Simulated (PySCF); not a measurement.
Gas-phase XPS of ZnMe2(dadMe), computed

Compound: ZnMe2(dadMe), C6H14N2Zn (singlet state).
Geometry (PBE0-D3(BJ)/def2-SVP, Å), atoms numbered from 1 in this order:
```
atom  x, y, z in Å
Zn1    0.888   -0.006    0.626
C2     0.255   -0.046    2.526
H3    -0.841    0.053    2.606
H4     0.701    0.767    3.125
H5     0.533   -0.990    3.029
C6     2.472    0.034   -0.598
H7     2.182   -0.025   -1.662
H8     3.170   -0.798   -0.403
H9     3.055    0.964   -0.473
N10   -0.562    1.349   -0.392
C11   -0.507    2.779   -0.355
C12   -1.470    0.741   -1.044
C13   -1.479   -0.728   -1.045
N14   -0.569   -1.349   -0.408
C15   -0.535   -2.779   -0.366
H16   -0.566    3.109    0.695
H17   -1.308    3.267   -0.938
H18    0.474    3.108   -0.733
H19   -2.256    1.275   -1.607
H20   -2.279   -1.251   -1.599
H21   -1.349   -3.257   -0.939
H22    0.436   -3.124   -0.754
H23   -0.587   -3.104    0.686
```

Computed, not measured: delta-SCF UKS SCAN, pcX-2 on the ionised atom (unc-x2c-TZVPall on a metal), pcseg-1 elsewhere, spin-free X2C (PySCF 2.14.0). Vertical ΔSCF values, vacuum level as zero.

Q: What binding energy does each computed site have?

A: 
| atom(s) | bonded to | level | binding energy (eV) | 2p1/2 (eV) | above the level's lowest (eV) | count |
| --- | --- | --- | --- | --- | --- | --- |
| Zn1 | 2 N and 2 C | Zn 2p3/2 | 1023.76 | 1047.92 | 0.00 | 1 |
| C2/C6 | 3 H and Zn | C 1s | 288.05 | – | 0.00 | 2 |
| C11/C15 | N and 3 H | C 1s | 291.78 | – | +3.73 | 2 |

The listed C 1s values span 3.73 eV, from C2/C6 (bonded to 3 H and Zn) to C11/C15 (bonded to N and 3 H).

Q: Express the binding energy of C 1s of C2/C6 in atomic units and per mole.

A: 288.05 eV = 10.5856 Eh = 27793 kJ/mol.

Atoms equivalent by their bonding share one computed value, that of the first of them. The list is incomplete; no value stands for C 1s of C12, C13 (hole states with ⟨S²⟩ of 1 or more are left out). For 2p shells one spin-free hole was relaxed; a mean-field spin–orbit operator and the ground-state splitting of the three 2p orbitals were then diagonalised within the shell. The shell's mean is (2 × 2p3/2 + 2p1/2)/3, and the degeneracies 2j + 1 give areas of 2:1. 2p1/2 minus 2p3/2 (ligand field included): Zn 24.16 eV. Satellites of the metal's 2p lines aren't described. No level of nitrogen is listed. Isolated species at its PBE0-D3(BJ)/def2-SVP geometry, gas phase. Metal 2p energies of this one-determinant scheme are less reliable than its 1s energies.

Run time: the PySCF run behind this (23 atoms in its input) needed 83 s on 2 threads of Intel Xeon at 2.6 GHz, with a peak memory of 1.4 GiB. The host was shared with other jobs, which can slow a run.
